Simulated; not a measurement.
Reactions of AlBH₈OSi₂ (`[AlH2][B]([SiH3])O[SiH3]`).

Gas-phase electronic energies from the program, PBE0-D4/def2-TZVP geometries. CBS: MP2 limit from def2 TZ/QZ plus the TZ coupled-cluster correction, frozen cores. This one scheme is used for every species, atoms too. Functionals use def2-TZVPP. No spin–orbit coupling; open shells (•) take unrestricted orbitals. Spin–orbit coupling would lower the free atoms: a little for Al, B, O, Si. Bonds to Ge are less sure, by a few kJ/mol each and by 10 to 20 or more in all where they break to atoms, as the def2 sets lack core-valence functions. Scalar relativity is left out up to krypton. Each species was taken in one conformer, which may not be the lowest. Close contacts that the SMILES don't draw, and that count in the energies: H···Al 1.95 Å in `CB[NH][AlH2]`.

```csv
reaction,MP2/CBS(def2) (kJ/mol),ωB97X-V (kJ/mol),PBE-D4 (kJ/mol),ωB97M-V (kJ/mol),CCSD(T)/CBS(def2) (kJ/mol)
`[AlH2][B]([SiH3])O[SiH3]` + `[OH][Ge][F]` → `[F][Ge][O][SiH3]` + `[AlH2][BH]O[SiH3]`,-119,-109,-79,-110,-111
`[AlH2][B]([SiH3])O[SiH3]` + `CBN` → `CB[NH][AlH2]` + `[SiH3]BO[SiH3]`,-121,-109,-93,-111,-112
`[AlH2][B]([SiH3])O[SiH3]` + `[SiH3]S` → `[AlH2][S][SiH3]` + `[SiH3]BO[SiH3]`,-174,-159,-144,-161,-162
`[AlH2][B]([SiH3])O[SiH3]` + H₂O → `OB([SiH3])O[SiH3]` + `[AlH3]`,-177,-180,-158,-181,-171
`[AlH2][B]([SiH3])O[SiH3]` + CH₃OH → `CO[B]([AlH2])[SiH3]` + `O[SiH3]`,-8,-8,-8,-7,-7
`[AlH2][B]([SiH3])O[SiH3]` + H–F → `F[B]([AlH2])[SiH3]` + `O[SiH3]`,15,1,10,5,11
`[AlH2][B]([SiH3])O[SiH3]` → `[AlH2][O]B[SiH2][SiH3]`,-107,-104,-105,-102,-103
`[AlH2][B]([SiH3])O[SiH3]` + `BOCO` → `BO[CH2][AlH2]` + `OB([SiH3])O[SiH3]`,-221,-205,-194,-213,-209
`[AlH2][B]([SiH3])O[SiH3]` → Al• + B• + 8 H• + O• + 2 Si•,4039,4062,4006,4037,4032
`[AlH2][B]([SiH3])O[SiH3]` + `C[SiH3]` → `C[SiH2][B]([AlH2])[SiH3]` + `O[SiH3]`,117,119,112,123,115
```

Largest T1 diagnostic: 0.018, for Al•.

Wall times of runs on species here (2 to 15 atoms): PBE-D4/def2-TZVPP single point (22 runs), 0.2 to 4.4 s each; PBE0-D4/def2-TZVPP single point (22 runs), 0.15 to 5.5 s each; wB97X-V/def2-TZVPP single point (22 runs), 0.4 to 13 s each; wB97M-V/def2-TZVPP single point (22 runs), 0.55 to 20 s each; CCSD(T)/def2-TZVPP single point (22 runs), 0.25 s to 19 min each; PBE0-D4/def2-TZVP vibrational analysis (19 runs), 0.8 s to 4.3 min each. They ran on 2 to 4 threads of various AMD EPYC, Arm Neoverse and Intel Xeon processors (where recorded). Some hosts were shared with other jobs. The program was a development build.
